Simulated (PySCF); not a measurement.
## Debugging a PySCF script (AtCl⁺)

```python
from pyscf import gto, scf

mol = gto.M(
    atom='At 0 0 0; Cl 0 0 2.37',
    basis='def2-svp',
    ecp={'At': 'def2-svp'},
    charge=1,
    spin=1,
    verbose=4,
)
mf = scf.UHF(mol)
mf = mf.sfx2c1e()
mf.kernel()
mf.mulliken_pop()
mf.dip_moment()
print('orbital energies (hartree):', [e[max(0, n-3):n+3].round(4) for e, n in zip(mf.mo_energy, mol.nelec)])
```

```bash
$ python input.py
```

The log, shortened:

```
[earlier lines left out]
damping factor = 0
level_shift factor = 0
DIIS = <class 'pyscf.scf.diis.CDIIS'>
diis_start_cycle = 1
diis_space = 8
diis_damp = 0
SCF conv_tol = 1e-09
SCF conv_tol_grad = None
SCF max_cycles = 50
direct_scf = True
direct_scf_tol = 1e-13
number electrons alpha = 21  beta = 20

******** <class 'pyscf.x2c.sfx2c1e.SpinFreeX2CHelper'> ********
approx = 1e
xuncontract = 1
Set gradient conv threshold to 3.16228e-05
Traceback (most recent call last):
  File "input.py", line 13, in <module>
    mf.kernel()
  File "<string>", line 2, in kernel
  File "pyscf/scf/hf.py", line 2099, in scf
    kernel(self, self.conv_tol, self.conv_tol_grad,
  File "pyscf/scf/hf.py", line 131, in kernel
    h1e = mf.get_hcore(mol)
          ^^^^^^^^^^^^^^^^^
  File "pyscf/x2c/sfx2c1e.py", line 93, in get_hcore
    hcore = self.with_x2c.get_hcore(mol)
            ^^^^^^^^^^^^^^^^^^^^^^^^^^^^
  File "pyscf/x2c/sfx2c1e.py", line 172, in get_hcore
    raise NotImplementedError
NotImplementedError
```

Task: Which setting is at fault, why, and what does a mended input give?

Result: The spin-free X2C (on): spin-free X2C needs an all-electron basis and cannot be joined with a core potential. With this edit
```diff
- mf = mf.sfx2c1e()
```
the run finishes: E(SCF) = -720.350830 Eh, 15 cycles, ⟨S²⟩ = 0.768.

The bond length is a typed value, not an optimised one. The dipole of an ion depends on the origin. No search for the lowest solution was made.
